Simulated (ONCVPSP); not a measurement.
# Before and after: ONCV potential for plutonium

ONCVPSP 4.0.1 input, shortened (lines: element, Z, core and valence counts, functional; n l f; lmax; l rc ep ncon nbas qcut; lloc lpopt rc5 dvloc0; l nproj debl; icmod fcfact rcfact), PBEsol, scalar-relativistic:

```
  Pu 94.00   13    4  -116133      upf
    1    0    2.00
    2    0    2.00
    2    1    6.00
    3    0    2.00
    3    1    6.00
    3    2   10.00
    4    0    2.00
    4    1    6.00
    4    2   10.00
    4    3   14.00
    5    0    2.00
    5    1    6.00
    5    2   10.00
    5    3    6.00
    6    0    2.00
    6    1    6.00
    7    0    2.00
    3
    0    2.50    0.00    4    7    4.80
    1    2.05    0.00    5    9    3.20
    2    2.15    0.31    4    7    5.00
    3    1.60    0.00    4    9    9.20
    4    4    1.50    3.00
    0    2    0.30
    1    2    1.20
    2    1    3.40
    3    2    3.50
    3    5.50    1.05
```

In the d channel the program set the typed energies aside and used 0.050 Ha.

Change: all radii but the core radius scaled by about 1.03 (s 2.58, p 2.12, d 2.22, f 1.66 bohr); local potential polynomial inside 1.56 bohr (lpopt 4, dvloc0 3 Ha).

Cutoffs: the cutoffs (Ha) at which the residual kinetic energy of the hardest occupied pseudo-wave falls to 1 and 0.1 mHa per electron; they do not see the model core or the augmentation charge, which bear on the density cutoff. Errors are all-electron minus pseudo energies relative to the spin-unpolarised reference configuration.

Q: What does the change do?

A: The potential gets softer (51 Ha and 62 Ha → 47 Ha and 58 Ha); the errors of the 3 common tests hardly move; neither file shows a bound ghost. A larger radius leaves more room for a smooth pseudo-wave, so fewer plane waves are needed.

```csv
quantity,base,changed
"cutoff, loose",51 Ha,47 Ha
"cutoff, tight",62 Ha,58 Ha
loose cutoff by channel,"s 7.8 Ha, p 51 Ha, f 38 Ha","s 7.2 Ha, p 47 Ha, f 37 Ha"
bound ghosts,none,none
GHOST(+) flags under 300 eV,none,none
tests with a reliable result,3 of 4,3 of 4
"error for 5f6 6s2 6p6 7s1, meV [ΔE 6.36 eV]",-4.2,-4.2
"error for 5f6 6s2 6p6 7s0, meV [ΔE 18.01 eV]",-11,-11
"error for 5f5 6s2 6p6 7s2, meV [ΔE 7.20 eV]",+68,+73
"rms error of d²Exc/dni dnj with the model core, mHa",2.90,2.92
```

Run times: of two timed runs behind this, the shorter took 5.7 s of wall time and the longer 5.8 s, on one thread (processor not recorded).
